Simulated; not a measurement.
The numbers below are computed, except where a source is named.
Species: the americium ion Am+. Configuration: [Hg] 5f7 6p5.5 7s1.5 (fractional occupations, a model configuration).

Code: a radial shooting solver on a logarithmic mesh with Libxc functionals. Model: scalar-relativistic Kohn-Sham, PBEsol, spin-polarised, spherical densities, finite nucleus; open shells are filled with parallel spins first (spin-orbit coupling, left out, can overturn this in heavy ions); Fermi nuclear charge, rms radius 5.9048 fm.

Energy parts (Ry):
| part | energy |
|---|---|
| total | -60717.0316 |
| kinetic | 72286.1588 |
| electron-nucleus | -154477.7184 |
| Hartree | 22460.6730 |
| exchange-correlation | -986.1450 |

Orbitals (lengths in bohr, moments of r in powers of bohr; r(max) is where P^2 peaks; r(90%) holds 90 % of the orbital's charge):
| orbital | occ. | eigenvalue (Ry) | <r^2> | r(90%) | <r^4> | r(max) |
|---|---|---|---|---|---|---|
| 1s up | 1 | -9214.357 | 0.0002391 | 0.0242 | 1.651e-07 | 0.007666 |
| 1s down | 1 | -9214.356 | 0.0002391 | 0.0242 | 1.651e-07 | 0.007666 |
| 2s up | 1 | -1744.907 | 0.003555 | 0.0854 | 0.00002224 | 0.04597 |
| 2s down | 1 | -1744.904 | 0.003555 | 0.0854 | 0.00002224 | 0.04597 |
| 2p up | 3 | -1434.274 | 0.003232 | 0.0840 | 0.00002090 | 0.03962 |
| 2p down | 3 | -1434.271 | 0.003232 | 0.0840 | 0.00002089 | 0.03962 |
| 3s up | 1 | -445.5086 | 0.02277 | 0.207 | 0.0007829 | 0.1304 |
| 3s down | 1 | -445.4544 | 0.02277 | 0.207 | 0.0007828 | 0.1304 |
| 3p up | 3 | -359.9032 | 0.02472 | 0.218 | 0.0009556 | 0.1339 |
| 3p down | 3 | -359.8465 | 0.02471 | 0.218 | 0.0009555 | 0.1339 |
| 3d up | 5 | -288.9695 | 0.02064 | 0.206 | 0.0007408 | 0.1096 |
| 3d down | 5 | -288.9245 | 0.02063 | 0.206 | 0.0007406 | 0.1096 |
| 4s up | 1 | -115.9615 | 0.1044 | 0.435 | 0.01556 | 0.2897 |
| 4s down | 1 | -115.9236 | 0.1044 | 0.435 | 0.01556 | 0.2897 |
| 4p up | 3 | -88.01451 | 0.1228 | 0.475 | 0.02193 | 0.3111 |
| 4p down | 3 | -87.98136 | 0.1228 | 0.475 | 0.02192 | 0.3112 |
| 4d up | 5 | -61.06943 | 0.1334 | 0.503 | 0.02728 | 0.3138 |
| 4d down | 5 | -61.03289 | 0.1334 | 0.503 | 0.02724 | 0.3139 |
| 4f up | 7 | -32.97326 | 0.1301 | 0.515 | 0.02983 | 0.2707 |
| 4f down | 7 | -32.91852 | 0.1300 | 0.515 | 0.02971 | 0.2708 |
| 5s up | 1 | -26.53593 | 0.4394 | 0.884 | 0.2701 | 0.5971 |
| 5s down | 1 | -26.35925 | 0.4371 | 0.882 | 0.2672 | 0.5962 |
| 5p up | 3 | -17.76710 | 0.5621 | 1.01 | 0.4504 | 0.6652 |
| 5p down | 3 | -17.53870 | 0.5583 | 1.00 | 0.4444 | 0.6637 |
| 5d up | 5 | -8.85872 | 0.7751 | 1.20 | 0.9068 | 0.7483 |
| 5d down | 5 | -8.57857 | 0.7692 | 1.20 | 0.8952 | 0.7455 |
| 5f up | 7 | -0.88536 | 2.099 | 2.11 | 10.02 | 0.9591 |
| 5f down | 0 | -0.59241 | 2.410 | 2.28 | 15.45 | 0.9554 |
| 6s up | 1 | -4.43969 | 2.125 | 1.96 | 6.484 | 1.263 |
| 6s down | 1 | -4.13575 | 2.167 | 1.98 | 6.796 | 1.267 |
| 6p up | 3 | -2.35654 | 3.310 | 2.48 | 16.45 | 1.518 |
| 6p down | 2.5 | -2.11488 | 3.464 | 2.54 | 18.27 | 1.535 |
| 7s up | 1 | -0.74382 | 14.14 | 5.11 | 294.4 | 3.151 |
| 7s down | 0.5 | -0.66572 | 15.45 | 5.36 | 354.7 | 3.267 |

The highest occupied level is 7s down at -9.058 eV. The spin density at the nucleus is 105.6 e/bohr^3 (1s -0.4, 2s -2.5, 3s -17.9, 4s 16.2, 5s -73.2, 6s 49.2, 7s 134.2).

Cost: the run behind this needed 0.39 s of wall time on one thread (processor not recorded).
